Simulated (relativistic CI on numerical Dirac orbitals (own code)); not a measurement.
Calculated at this level of theory: Dirac-Coulomb-Breit CI, KLI orbitals optimised for each configuration, model QED (radiative potential, 1s self-energy scaled to tabulated hydrogen-like ionisation energies up to Z = 110 and extrapolated), unscaled Slater integrals (own radial code, finite nucleus).

The strongest absorption lines from the ground level of an ion, among the configurations computed and to levels below about 953 eV (vacuum wavelength in Å, gf): 17.367 (0.009), 20.614 (0.081), 21.179 (1.1e-05), 21.682 (6.2e-05), 22.077 (5.9), 22.997 (1.3), 23.037 (3.1e-05), 25.504 (2.4e-05).

(1) Which ion is it?
A. Ds⁵²⁺
B. Mc⁵⁷⁺
C. Mc⁵⁵⁺
D. Mc⁵⁹⁺

Results:

(1) B. Mc⁵⁷⁺ has 58 electrons and the ground level 4s2 4p6 4d10 4f12 3H_6; the strongest line goes to 4s2 4p6 4d9 4f13 3G°_5. The pattern of lines fixes the number of electrons, and along that sequence the line energies rise steadily with the charge (about as its square where n changes within one kind of shell, about linearly where n is kept but much faster in heavy ions where fine structure, which grows about as Z⁴, sets the gap, and irregularly where shells cross), which fixes Z. Configurations outside the model, such as inner-shell arrays, can give stronger lines. At this charge energies of transitions that change n are usually good to better than 1 %, and those within a shell (Δn = 0) to a few per cent.

LS names give the leading component of a level, which can be under half, so a name can repeat, a term be missing and a line seem to break the LS rules.

The run behind this needed 1.8 s on one thread (processor not recorded).
